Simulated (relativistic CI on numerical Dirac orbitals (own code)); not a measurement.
Calculated at this level of theory: Dirac-Coulomb-Breit CI, separate exchange-only KLI orbitals for each configuration, model QED (radiative potential, 1s self-energy scaled to tabulated hydrogen-like ionisation energies), unscaled Slater integrals (own radial code, finite nucleus).

CI space (outside the closed core [Ar] 3d10): 4s2.4p6.4d10.4f, 4s2.4p6.4d9.4f2, 4s2.4p6.4d10.5s, 4s2.4p5.4d10.4f2, 4s2.4p6.4d10.5p, 4s.4p6.4d10.4f2, 4s2.4p6.4d10.5d, 4s2.4p6.4d9.4f.5s, 4s2.4p6.4d10.5f, 4s2.4p6.4d9.4f.5p, 4s2.4p6.4d10.5g, 4s2.4p6.4d10.6s, 4s2.4p5.4d10.4f.5s, 4s2.4p6.4d10.6p, 4s2.4p6.4d9.4f.5f, 4s2.4p6.4d10.6d, 4s2.4p6.4d10.6f, 4s.4p6.4d10.5s2, 4s2.4p6.4d10.7s, 4s2.4p5.4d10.4f.5d, 4s2.4p6.4d10.7p, 4p6.4d10.4f3, 4p6.4d9.4f4, 4p5.4d10.4f4. Double excitations out of closed p, d and f shells are left out; levels of such configurations are missing from the list, as are those of other unlisted configurations, and high levels can miss mixing partners. These lack a partner that the ground configuration has and come out too high: 4s2.4p6.4d9.4f.5s, 4s2.4p6.4d9.4f.5p, 4s2.4p5.4d10.4f.5s, 4s2.4p6.4d9.4f.5f, 4s2.4p5.4d10.4f.5d.

At this charge energies of transitions that change n are usually good to better than 1 %, and those within a shell (Δn = 0) to a few per cent.

Outline of the computed level scheme of Ac XLIII. Lowest level of each configuration: 4s2.4p6.4d10.4f 2F°_5/2 at 0.000 eV; 4s2.4p6.4d9.4f2 4F_3/2 at 267.561 eV.

Some strong electric-dipole decays among the lowest 45 levels: 4s2.4p6.4d9.4f2 4G_5/2 → 4s2.4p6.4d10.4f 2F°_5/2 (2.0e+11 s⁻¹); 4s2.4p6.4d9.4f2 2D_5/2 → 4s2.4p6.4d10.4f 2F°_5/2 (3.5e+10 s⁻¹); 4s2.4p6.4d9.4f2 4P_3/2 → 4s2.4p6.4d10.4f 2F°_5/2 (1.4e+10 s⁻¹); 4s2.4p6.4d9.4f2 4F_7/2 → 4s2.4p6.4d10.4f 2F°_5/2 (1.4e+10 s⁻¹); 4s2.4p6.4d9.4f2 4D_5/2 → 4s2.4p6.4d10.4f 2F°_5/2 (1.3e+10 s⁻¹); 4s2.4p6.4d9.4f2 4F_5/2 → 4s2.4p6.4d10.4f 2F°_5/2 (9.5e+09 s⁻¹); 4s2.4p6.4d9.4f2 4F_7/2 → 4s2.4p6.4d10.4f 2F°_7/2 (4.6e+09 s⁻¹); 4s2.4p6.4d9.4f2 2G_7/2 → 4s2.4p6.4d10.4f 2F°_5/2 (4.4e+09 s⁻¹).

LS names give the leading component of a level, which can be under half, so a name can repeat, a term be missing and a line seem to break the LS rules.

The run behind this took 3 s on one thread of Arm Neoverse V1. The host was shared with other jobs, which can slow a run.
